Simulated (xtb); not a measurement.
Species: C$_{5}$H$_{10}$, SMILES `C=CCCC` (charge 0, multiplicity 1).

Give a relaxed geometry from GFN2-xTB (xtb 6.7.1).

This is not unique; one that fits is the end point of this relaxation (other conformers can exist; outside a Z-matrix the atoms follow the SMILES, hydrogens last).
Z-matrix (Å, degrees):
```
C
H 1 1.0918
H 1 1.0945 2 108.13
C 1 1.4950 2 109.87 3 118.58
C 4 1.3194 1 124.76 2 0.32
H 5 1.0769 4 122.17 1 -179.94
H 5 1.0780 6 116.16 4 -179.73
H 4 1.0832 5 120.18 6 0.51
C 1 1.5324 2 109.60 3 -118.33
H 9 1.0924 1 109.06 2 63.82
H 9 1.0925 10 107.75 1 -118.47
C 9 1.5234 10 109.46 11 -118.97
H 12 1.0877 9 110.39 10 179.78
H 12 1.0877 13 108.61 9 121.46
H 12 1.0879 13 108.25 14 117.54
```
